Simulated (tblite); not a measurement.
Task: Write Cartesian coordinates for `CN[C]([O-])C(C)C` [radical] as optimised with GFN2-xTB. (Charge -1 and doublet state.)

Result: 
```xyz
18
C5H11NO angstrom
C      2.0847    0.5459   -0.2397
N      1.1763   -0.2537   -1.0717
C      0.2961   -1.1680   -0.3298
O      0.8086   -2.1961    0.2889
C     -1.0026   -0.5465    0.1441
C     -1.6012    0.3862   -0.9081
C     -0.9119    0.1992    1.5037
H      2.6312   -0.0557    0.5031
H      1.5034    1.2969    0.2975
H      2.8167    1.0665   -0.8730
H      1.7699   -0.8628   -1.6358
H     -1.6955   -1.3861    0.3124
H     -2.5406    0.8257   -0.5600
H     -0.8974    1.1844   -1.1304
H     -1.7919   -0.1589   -1.8306
H     -0.3927    1.1497    1.3924
H     -0.3568   -0.4198    2.2046
H     -1.9052    0.3996    1.9207
```

Orientation and origin are arbitrary. Atoms count from 1 in this order. The 3 C–C bonds span 1.516 Å (C3–C5, drawn single) to 1.553 Å (C5–C7, drawn single), a spread of 0.037 Å. C3 (carbon bonded to C, N and O) has angles 120.8°, 119.6° and 114.6°, sum 354.9°, 0.19 Å off the plane of its three neighbours. N2 (nitrogen bonded to 2 C and H) is pyramidal (angles 115.0°, 106.2° and 104.8°, sum 326.0°, 0.44 Å off the plane of its three neighbours). Of the pairs four or more bonds apart, H9···H16 is among the closest relative to their van der Waals radii: 2.19 Å, 91 % of the sum of Bondi's values.

Bonds between heavy atoms (Å): C1–N2 1.469, N2–C3 1.470, C3–O4 1.305, C3–C5 1.516, C5–C6 1.528, C5–C7 1.553.

Computed geometry: GFN2-xTB, gas phase. This method treats the open shell by occupation alone, without spin polarisation.

Point group: C1 (no symmetry element, even within 0.4 Å). Its GFN2-xTB frequencies are all real (lowest 21 cm⁻¹). Whether the extra electron is bound in the gas phase wasn't checked; a finite basis holds it in any case. Torsions: C1–N2–C3–O4 -68°, N2–C3–C5–C6 40°. 2 starts were optimised and ended at 0.00 and 0.43 kcal/mol (GFN2-xTB); the lowest of these is shown.

Hardware: an Arm Neoverse V1 with one thread, no GPU, shared host with 32 logical CPUs at a one-minute load of 12. Cost: 0.54 s of wall time. That covers the optimisation of the geometry.

One conformer stands for the species.
